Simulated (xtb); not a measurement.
C8H9 (SMILES Cc1[c]cc(C)cc1), doublet, geometry from GFN2-xTB. Base run: GFN2-xTB run with xtb.

Geometry (Å):
```xyz
17

C      2.9174    -0.1767     0.3167
C      1.4294    -0.0887     0.1692
C      0.8021    -0.2409    -1.0696
C     -0.5724    -0.1471    -1.1885
C     -1.3829     0.1015    -0.0896
C     -2.8734     0.1829    -0.2228
C     -0.7654     0.2557     1.1567
C      0.5885     0.1545     1.2226
H      3.3792    -0.5151    -0.6076
H      3.1787    -0.8673     1.1167
H      3.3269     0.8002     0.5731
H      1.4092    -0.4348    -1.9437
H     -1.0281    -0.2701    -2.1614
H     -3.3172     0.6657     0.6445
H     -3.2969    -0.8184    -0.3100
H     -3.1480     0.7423    -1.1154
H     -1.3639     0.4504     2.0351
```
Charge 0, spin multiplicity 2.
All else is at xtb's defaults.
Base energy -21.61260 Eh.

Each row names what was changed in the base input (with any setting that the change needs).

| change | ΔE vs base (mEh) | dipole (D) | SCF cycles |
|---|---|---|---|
| base | 0.000 | 0.87 | 11 |
| alpb = acetone | -10.934 | 0.92 | 11 |
| acc = 30 | 0.000 | 0.87 | 8 |
| etemp = 10000 | -49.646 | 1.12 | 11 |
| etemp = 3000 | -0.709 | 0.91 | 11 |

ALPB and GBSA are two models with their own fitted parameters for each solvent, which aren't always the measured dielectric constant.
